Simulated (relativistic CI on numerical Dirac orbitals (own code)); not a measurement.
## What each ingredient does to the levels of Th XIX

Base calculation: Dirac-Coulomb-Breit CI, orbitals from a KLI potential per configuration, a model potential for QED, unscaled Slater integrals.

Configurations in the expansion (outside the closed core [Kr] 4d10 4f14): 5s²5p⁶5d⁴, 5s²5p⁶5d³5f, 5s²5p⁵5d⁵, 5s²5p⁶5d³6s, 5s²5p⁶5d³5g, 5s5p⁶5d⁵, 5s²5p⁶5d³6p, 5s²5p⁵5d⁴5f, 5s²5p⁶5d²5f6s, 5s²5p⁶5d²6s6p, 5s²5p⁶5d³6d, 5s²5p⁵5d⁴5g, 5s5p⁶5d⁴5f, 5s²5p⁵5d⁴6s, 5s²5p⁶5d³7s, 5s²5p⁶5d³6f, 5s²5p⁶5d³7p, 5s²5p⁶5d³8s, 5s²5p⁶5d²5f², 5s²5p⁶5d5f³, 5s²5p⁶5d5f²6s, 5s²5p⁶5d5f²5g, 5s²5p⁶5d5f²6p, 5s²5p⁶5d²6s², 5s²5p⁶5d5f6s², 5s²5p⁶5d5g6s², 5s²5p⁶5d6s²6p, 5p⁶5d⁶, 5p⁵5d⁷, 5s²5p⁶5d²6p², 5s²5p⁶5d5f6p², 5s²5p⁶5d6s6p², 5s²5p⁶5d5g6p², 5s²5p⁶5d6p³. Double excitations out of closed p, d and f shells are left out; levels of such configurations are missing from the list, as are those of other unlisted configurations, and high levels can miss mixing partners. These lack a partner that the ground configuration has and come out too high: 5s²5p⁵5d⁴5f, 5s²5p⁶5d³6d, 5s²5p⁵5d⁴5g, 5s5p⁶5d⁴5f, 5s²5p⁵5d⁴6s.

Variants: (1) P86 correlation estimate; (2) Breit term removed; (3) QED terms removed. Shifts of the energy above 5s²5p⁶5d⁴ ³P0, in cm⁻¹, for the lowest level and the first level of each name with at least 55 % of one term (blank where a level changes its place among those of its configuration and J or its character, or is not in the variant):

```
          Level    Base   Δ(1)   Δ(2)   Δ(3)
  5s²5p⁶5d⁴ ³P0       0      0      0      0
  5s²5p⁶5d⁴ ⁵D1   50970     -1  +1223   -155
  5s²5p⁶5d⁴ ⁵D0  119656     -1  +2379   -300
  5s²5p⁶5d⁴ ³H5  135593     +7  +2624   -304
  5s²5p⁶5d⁴ ³G4  149653     +9  +2651   -306
  5s²5p⁶5d⁴ ³D1  205807     +6  +3617   -448
  5s²5p⁶5d⁴ ³G5  206487     +8  +3878   -460
  5s²5p⁶5d⁴ ¹S0  244848    +20  +3342   -398
  5s²5p⁶5d⁴ ¹D2  257501    +20  +3805   -460
5s²5p⁶5d³6s ⁵F1  832820  +8097   +331  -2161
5s²5p⁶5d³6s ⁵F3  888962  +8096  +1589  -2316
```

At this charge energies of transitions that change n are usually good to better than 1 %, and those within a shell (Δn = 0) to a few per cent. Terms inside the open d or f shell come out 10 to 20 % too wide with unscaled integrals.

Ionisation energy from the two ground configurations alone: base 424.226 eV; P86 correlation estimate 425.999 eV; Breit term removed 424.5 eV. The NIST ASD value (theoretical) is 424 eV.

LS names give the leading component of a level, which can be under half, so a name can repeat, a term be missing and a line seem to break the LS rules.

Run times: 4 timed runs behind this took 25 to 33 s of wall time each, on one thread of Intel Xeon Platinum 8259CL (Skylake/Cascade Lake). The hosts were shared with other jobs, which can slow a run.
